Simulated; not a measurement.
Ideal-gas functions of C2H4BBr (`C=CBBr`) at 800 K and 1 bar, from a frequency run at PBE0-D4/def2-TZVP.

Molar mass 118.77 g/mol, point group Cs (symmetry number 1), electronic degeneracy 1, moments of inertia 12.745, 292.157, 304.901 u Å². Harmonic wavenumbers (cm⁻¹, unscaled): 99, 207, 328, 548, 711, 813, 940, 1034, 1053, 1095, 1116, 1317, 1448, 1663, 2657, 3139, 3162, 3228.

Use S(trans) = R[1.5 ln M + 2.5 ln T − 1.1517]; rotational temperatures θ = 24.2544 K / I; S(rot) = R[ln(√π/σ · √(T³/θAθBθC)) + 1.5]; for each mode x = 1.438777 ν̃/T, S = R[x/(eˣ − 1) − ln(1 − e⁻ˣ)] and H = RT x/(eˣ − 1); 1 cm⁻¹ = 0.0119627 kJ/mol; R = 8.31446 J/(mol·K).

Problem. By hand: the entropy, in J/(mol·K).

Solution. Translation 189.0. Rotation: θ = 1.9031, 0.083, 0.0795 K, giving 118.8. Vibration, mode by mode: 22.67, 16.58, 12.82, 8.76, 6.81, 5.86, 4.87, 4.26, 4.15, 3.91, 3.79, 2.85, 2.37, 1.74, 0.41, 0.20, 0.19, 0.17, in all 102.4. Electronic 0.0. Sum 410.2 J/(mol·K).

Problem. By hand: H − E and G − E in kJ/mol, counted from the electronic energy.

Solution. Zero-point energy ½ × 24558 × 0.0119627 = 146.9; thermal vibration 42.5; translation, rotation and pV give 4 RT = 26.6. H − E = 216.0 kJ/mol, and G − E = 216.0 − 800 × 410.2/1000 = -112.2 kJ/mol.

Vibration gives 25 % of the entropy, 22.7 J/(mol·K) of it from the mode under 150 cm⁻¹: soft modes count most, and the harmonic formula is weakest for them. The sum counts one conformer and one mirror image; others add a mixing term.

Wall times of runs on this molecule (8 atoms): PBE0-D4/def2-TZVP relaxation, 19 s; PBE0-D4/def2-TZVP vibrational analysis, 2.4 min. They ran on 2 threads of Intel Xeon Platinum 8259CL. The hosts were shared, so the times are rough. The program was a development build.
